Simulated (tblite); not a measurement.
Species: C4H6ClO2Si (doublet state).
Structure used (GFN2-xTB), in Å, numbered top down from 1:
```
atom  x, y, z in Å
C1     2.730    0.607    0.041
C2     1.463    0.630   -0.184
C3     0.405   -0.237    0.506
C4    -0.282   -1.155   -0.534
O5    -1.467   -0.530   -0.937
Si6   -1.964    0.573    0.166
Cl7   -2.393    2.303   -0.710
O8    -0.587    0.583    1.053
H9     3.432    0.093    0.654
H10    1.015    1.305   -0.904
H11    0.862   -0.817    1.312
H12    0.350   -1.316   -1.410
H13   -0.525   -2.120   -0.079
H14   -3.038    0.081    1.004
```

Level: GFN2-xTB in tblite, geometry and Hessian alike; calculated harmonic values, unscaled, isolated species. The method is semi-empirical: single wavenumbers can be off by several per cent or more. Modes of hydrogen on silicon can be 10 to 20 % off. One conformer, not necessarily the lowest. Open shells enter through the occupations alone, without spin polarisation, and single modes of such species can be off by tens of per cent.

Harmonic wavenumbers (cm⁻¹): 45.6, 67.0, 111.1, 146.7, 238.7, 313.6, 315.4, 373.2, 480.4, 572.2, 597.4, 631.7, 694.0, 720.9, 750.9, 808.3, 838.8, 869.7, 921.1, 971.7, 1033.4, 1075.6, 1101.4, 1174.2, 1198.3, 1231.4, 1268.9, 1296.0, 1471.4, 1725.4, 2394.0, 2925.1, 2946.6, 2973.3, 3009.4, 3200.4.

A = 2668, B = 1005, C = 863.9 MHz; mass 148.983 u (most abundant isotopes); point group C1, symmetry number 1; spin multiplicity 2.

Q: Zero-point energy?

A: ½Σν̃ = 20247 cm⁻¹ = 242.20 kJ/mol.

Q: What is S at 350 K and 1 bar for an ideal gas of classical rigid rotors and harmonic oscillators?

A: Translation 174.59, rotation 124.67, vibration 122.65, spin (R ln 2) 5.76: S = 427.7 J/(mol K).

Q: And Cp and H(350 K) − H(0)?

A: Cp = 158.57 J/(mol K), of which vibrations give 125.31 (their classical limit is 36 R = 299.3); H(350 K) − H(0) = 33.83 kJ/mol without the zero-point energy, 22.18 from vibrations.

Q: How do the functions run with temperature in this model?

A: 
```tsv
T (K)	S (J/(mol K))	Cp (J/(mol K))	H − H(0) (kJ/mol)	G − H(0) (kJ/mol)	ln q(vib)
150	327.4	87.4	9.14	-39.96	2.75
250	380.4	123.6	19.67	-75.42	4.95
298.15	403.7	141.1	26.05	-94.30	6.00
400	449.9	173.8	42.14	-137.80	8.21
600	529.6	219.0	81.79	-235.98	12.46
900	626.7	258.4	153.98	-410.01	18.33
```

q(vib) and H(0) count from the zero-point level.

Q: Blend soft modes into free rotors: weight 1/[1 + (100 cm⁻¹/ν̃)⁴] for the oscillator and the rest for a rotor with moment μB/(μ + B), μ = h/(8π²ν), B = 10⁻⁴⁴ kg m². What vibrational entropy results?

A: 111.24 J/(mol K) in place of 122.65, which changes −T·S at 350 K by +3.99 kJ/mol.

Hindered rotation and anharmonicity are outside this model. Other conformers, if any are populated, would add a mixing term that is left out. The structure is chiral; the term R ln 2 for an equal mix with its mirror image is left out.

On one thread of an Arm Neoverse V2, shared host with 96 logical CPUs at a one-minute load of 47, this took 0.45 s of wall time. The figure is for the frequency step alone.
